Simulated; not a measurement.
The numbers below are computed, except where a source is named.
Q: The hassium ion Hs+, [Rn] 5f14 6d5 7s2. Level of theory: non-relativistic Kohn-Sham, LDA (Slater exchange, Perdew-Wang correlation), spin-polarised, spherical densities, point nucleus (a radial shooting solver on a logarithmic mesh with Libxc functionals). Every spin shell is full or empty, so the densities are truly spherical. Functionals are evaluated on that one density, not self-consistently. Rank these exchange functionals by their error against the exact value of the orbitals, and give that value: LDA, PBE, PBEsol, RPBE, PW91, PW86, OPTX, WC, AM05, B86b, G96, APBE, TPSS, MS2, TASK.

A: Exact: -560.999 hartree. From best to worst, with 100 (|E| - |E exact|)/|E exact| (equal figures are ties): PW91 +0.03, B86b -0.03, APBE +0.18, RPBE -0.24, PBE -0.33, G96 +0.47, PW86 -0.49, TPSS -0.50, WC -0.55, MS2 -0.69, PBEsol -1.59, TASK -1.62, OPTX +2.24, AM05 -3.17, LDA -3.32.

The calculation behind this took 0.51 s of wall time on one thread (processor not recorded).
